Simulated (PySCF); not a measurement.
# How the electrostatic solvation energy scales with the dielectric constant

System: (E)-F2HSi–CH=CH–SiH3 (C2H6F2Si2), singlet, at a GFN2-xTB geometry. Level: HF/6-31G in PySCF. Sums are taken with unrounded values, so a last digit can differ.

IEF-PCM at a fixed geometry gives E(solvent) - E(gas) = -7.20 kcal/mol in water (ε = 78.3553). Other solvents: methanol (ε = 32.613), 2-propanol (ε = 19.264), chloroform (ε = 4.7113).

Q: Estimate the other solvents by scaling with f(ε) = (ε - 1)/(2ε + 1) (Onsager, for a dipole).

A: f = 0.4905 for water; each estimate is -7.20 × f(ε)/0.4905.
| solvent | f(ε) | estimate (kcal/mol) | IEF-PCM run (kcal/mol) |
|---|---|---|---|
| methanol | 0.4774 | -7.00 | -7.00 |
| 2-propanol | 0.4621 | -6.78 | -6.77 |
| chloroform | 0.3561 | -5.23 | -5.19 |
The scaling leaves out higher multipoles, the cavity's shape and the solute's polarisation. Cavity and dispersion terms are in neither column.
